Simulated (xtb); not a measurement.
xtb input (GFN2-xTB):

```bash
xtb mol.xyz --gfn 2 --ohess tight --chrg -1 --uhf 1
```
mol.xyz:
```
4

La     0.00168334     0.00334889    -0.00598790
F     -1.69678243    -1.05493347     0.05076260
F      0.03714973     1.83681240    -0.74836293
F      1.70353525    -0.81060067     0.67640317
```

Output:

```
-----------------------------------------------------------
     |                   =====================                   |
     |                           x T B                           |
     |                   =====================                   |
     |                         S. Grimme                         |
     |          Mulliken Center for Theoretical Chemistry        |
     |                    University of Bonn                     |
      -----------------------------------------------------------

   xtb is free software: you can redistribute it and/or modify it under
   the terms of the GNU Lesser General Public License as published by
   the Free Software Foundation, either version 3 of the License, or
   (at your option) any later version.

   xtb is distributed in the hope that it will be useful,
   but WITHOUT ANY WARRANTY; without even the implied warranty of
   MERCHANTABILITY or FITNESS FOR A PARTICULAR PURPOSE.  See the
   GNU Lesser General Public License for more details.

   Cite this work as:
   * C. Bannwarth, E. Caldeweyher, S. Ehlert, A. Hansen, P. Pracht,
     J. Seibert, S. Spicher, S. Grimme, WIREs Comput. Mol. Sci., 2020, 11,
     e01493. DOI: 10.1002/wcms.1493

   for GFN2-xTB:
   * C. Bannwarth, S. Ehlert and S. Grimme., J. Chem. Theory Comput., 2019,
     15, 1652-1671. DOI: 10.1021/acs.jctc.8b01176
   for GFN1-xTB:
   * S. Grimme, C. Bannwarth, P. Shushkov, J. Chem. Theory Comput., 2017,
     13, 1989-2009. DOI: 10.1021/acs.jctc.7b00118
   for GFN0-xTB:
   * P. Pracht, E. Caldeweyher, S. Ehlert, S. Grimme, ChemRxiv, 2019, preprint.
     DOI: 10.26434/chemrxiv.8326202.v1
   for GFN-FF:
   * S. Spicher and S. Grimme, Angew. Chem. Int. Ed., 2020, 59, 15665-15673.
     DOI: 10.1002/anie.202004239

   for ALPB and GBSA implicit solvation:
   * S. Ehlert, M. Stahn, S. Spicher, S. Grimme, J. Chem. Theory Comput.,
     2021, 17, 4250-4261. DOI: 10.1021/acs.jctc.1c00471

   for ddCOSMO and CPCM-X implicit solvation:
   * M. Stahn, S. Ehlert, S. Grimme, J. Phys. Chem. A,
     2023, XX, XXXX-XXXX. DOI: 10.1021/acs.jpca.3c04382

   for DFT-D4:
   * E. Caldeweyher, C. Bannwarth and S. Grimme, J. Chem. Phys., 2017,
     147, 034112. DOI: 10.1063/1.4993215
   * E. Caldeweyher, S. Ehlert, A. Hansen, H. Neugebauer, S. Spicher,
     C. Bannwarth and S. Grimme, J. Chem. Phys., 2019, 150, 154122.
     DOI: 10.1063/1.5090222
   * E. Caldeweyher, J.-M. Mewes, S. Ehlert and S. Grimme, Phys. Chem. Chem. Phys.
     2020, 22, 8499-8512. DOI: 10.1039/D0CP00502A

   for sTDA-xTB:
   * S. Grimme and C. Bannwarth, J. Chem. Phys., 2016, 145, 054103.
     DOI: 10.1063/1.4959605

   in the mass-spec context:
   * V. Asgeirsson, C. Bauer and S. Grimme, Chem. Sci., 2017, 8, 4879.
[...]
                xx          xy          yy          xz          yz          zz
 q only:       -4.227      -1.015      -2.830      -2.519       4.776       7.057
  q+dip:       -4.483      -1.076      -3.001      -2.671       5.064       7.483
   full:       -5.891      -1.414      -3.943      -3.510       6.655       9.834

           -------------------------------------------------
          |                Geometry Summary                 |
           -------------------------------------------------

      molecular mass/u    :      195.9006784
   center of mass at/Å    :        0.0114209      -0.0063099      -0.0066332
  moments of inertia/u·Å² :        0.1165110E+03   0.1165549E+03   0.2330659E+03
rotational constants/cm⁻¹ :        0.1446870E+00   0.1446325E+00   0.7232989E-01

 * 3 selected distances

     #   Z          #   Z                                           value/Å
     1  57 La       2   9 F                                       2.0221716
     1  57 La       3   9 F                                       2.0221402 (min)
     1  57 La       4   9 F                                       2.0222338 (max)

 * 1 distinct bonds (by element types)

   Z      Z             #   av. dist./Å        max./Å        min./Å
   9 F   57 La          3     2.0221818     2.0222338     2.0221402

           -------------------------------------------------
          |               Frequency Printout                |
           -------------------------------------------------
 projected vibrational frequencies (cm⁻¹)
eigval :       -0.00    -0.00     0.00     0.00     0.00     0.00
eigval :       59.59   102.12   102.13   303.92   346.81   346.85
 reduced masses (amu)
   1: 99.90   2: 73.29   3: 67.11   4: 33.45   5: 53.31   6: 41.99   7: 53.88   8: 32.18
   9: 32.18  10: 19.00  11: 40.70  12: 40.70
 IR intensities (km·mol⁻¹)
   1:  4.74   2:  3.18   3:  2.82   4:  0.85   5:  2.01   6:  1.34   7: 65.03   8: 20.98
   9: 20.98  10:  0.00  11: 72.25  12: 72.23
 Raman intensities (Ä⁴*amu⁻¹)
   1:  0.00   2:  0.00   3:  0.00   4:  0.00   5:  0.00   6:  0.00   7:  0.00   8:  0.00
   9:  0.00  10:  0.00  11:  0.00  12:  0.00
 output can be read by thermo (or use thermo option).
 writing <g98.out> molden fake output.
 recommended (thermochemical) frequency scaling factor: 1.0
           -------------------------------------------------
          |             Thermodynamic Functions             |
           -------------------------------------------------

d3h symmetry found (for desy threshold:  0.10E+00) used in thermo

          ...................................................
          :                      SETUP                      :
          :.................................................:
          :  # frequencies                           6      :
          :  # imaginary freq.                       0      :
          :  linear?                             false      :
          :  only rotor calc.                    false      :
          :  symmetry                              d3h      :
Note: The following floating-point exceptions are signalling: IEEE_UNDERFLOW_FLAG IEEE_DENORMAL
normal termination of xtb
          :  rotational number                       6      :
          :  scaling factor                  1.0000000      :
          :  rotor cutoff                   50.0000000 cm⁻¹ :
          :  imag. cutoff                  -20.0000000 cm⁻¹ :
          :.................................................:

    mode    ω/cm⁻¹     T·S(HO)/kcal·mol⁻¹    T·S(FR)/kcal·mol⁻¹   T·S(vib)
   ------------------------------------------------------------------------
       1     59.59    -1.33298 ( 66.85%)    -1.00405 ( 33.15%)    -1.22395
       2    102.12    -1.01771 ( 94.57%)    -0.84468 (  5.43%)    -1.00831
       3    102.13    -1.01768 ( 94.57%)    -0.84466 (  5.43%)    -1.00828
   ------------------------------------------------------------------------

   temp. (K)  partition function   enthalpy   heat capacity  entropy
                                   cal/mol     cal/K/mol   cal/K/mol   J/K/mol
 298.15  VIB   52.1                 2146.733     10.269     14.626
         ROT  0.227E+05              888.752      2.981     22.909
         INT  0.118E+07             3035.485     13.250     37.535
         TR   0.265E+28             1481.254      4.968     41.703
         TOT                        4516.7390    18.2180    79.2387   331.5346

       T/K    H(0)-H(T)+PV         H(T)/Eh          T*S/Eh         G(T)/Eh
   ------------------------------------------------------------------------
    298.15    0.719788E-02    0.100716E-01    0.376489E-01   -0.275772E-01
   ------------------------------------------------------------------------

         :::::::::::::::::::::::::::::::::::::::::::::::::::::
         ::                  THERMODYNAMIC                  ::
         :::::::::::::::::::::::::::::::::::::::::::::::::::::
         :: total free energy         -15.902094491918 Eh   ::
         ::.................................................::
         :: total energy              -15.874517242603 Eh   ::
         :: zero point energy           0.002873723882 Eh   ::
         :: G(RRHO) w/o ZPVE           -0.030450973197 Eh   ::
         :: G(RRHO) contrib.           -0.027577249315 Eh   ::
         :::::::::::::::::::::::::::::::::::::::::::::::::::::

optimized geometry written to: xtbopt.xyz

           -------------------------------------------------
          | TOTAL ENERGY              -15.874517242603 Eh   |
          | TOTAL ENTHALPY            -15.864445636938 Eh   |
          | TOTAL FREE ENERGY         -15.902094491918 Eh   |
          | GRADIENT NORM               0.000012491439 Eh/α |
          | HOMO-LUMO GAP               0.249474234671 eV   |
           -------------------------------------------------

------------------------------------------------------------------------
------------------------------------------------------------------------
 total:
 SCF:
 ANC optimizer:
 analytical hessian:
```
